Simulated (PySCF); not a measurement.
Molecule: `Cc1pncc(C)c1`, C6H8NP.

Mapped SMILES: `[CH3:1][c:2]1[cH:3][n:4][p:5][c:6]([CH3:7])[cH:8]1` (H(Xn): hydrogen on atom n).

Geometry PBE0-D3(BJ)/def2-SVP throughout; GIAO in PySCF 2.14.0 with density-fitted response routines, gas phase, one conformer, non-relativistic; equivalent atoms averaged; basis pcSseg-1.

(1) How do the shifts δ (against TMS, NH3, H3PO4 at the same level) depend on the functional? (a selection of nuclei; ppm; last column core-seconds on 1 thread of an Arm Neoverse V1, shared host; the GGAs took longer than the global hybrids here, which isn't the general rule, and the cause wasn't traced)

(2) Which nucleus among those listed moves most, in ppm?

Results:

(1) 
| functional | kind | C3 | C8 | C1 | N4 | P5 | H(C3) | H(C8) | H(C7) | H(C1) | core-s |
| --- | --- | --- | --- | --- | --- | --- | --- | --- | --- | --- | --- |
| HF | Hartree–Fock | 165.9 | 151.4 | 20.1 | 444.5 | 306.5 | 9.45 | 8.11 | 2.65 | 2.58 | 16 |
| LDA | LDA | 164.2 | 146.6 | 23.1 | 433.4 | 282.2 | 9.47 | 7.66 | 2.58 | 2.44 | 35 |
| OPBE | GGA | 152.1 | 135.7 | 23.2 | 389.9 | 256.3 | 9.45 | 7.64 | 2.59 | 2.44 | 46 |
| BHandHLYP | global hybrid | 164.7 | 149.1 | 21.7 | 439.3 | 296.4 | 9.34 | 7.83 | 2.61 | 2.50 | 30 |
| CAM-B3LYP | range-separated hybrid | 165.5 | 149.5 | 21.9 | 438.1 | 299.3 | 9.34 | 7.76 | 2.56 | 2.46 | 47 |
| LC-wPBE | range-separated hybrid | 168.1 | 152.4 | 21.5 | 427.9 | 311.9 | 9.43 | 7.93 | 2.55 | 2.45 | 53 |

(2) P5 (phosphorus bonded to C, N, in a 6-membered ring): from 256.3 ppm with OPBE to 311.9 ppm with LC-wPBE. The smallest spread is 0.09 ppm, at H(C7). Proton shifts span only some 12 ppm, so a few tenths of a ppm matter as much there as several ppm in carbon.
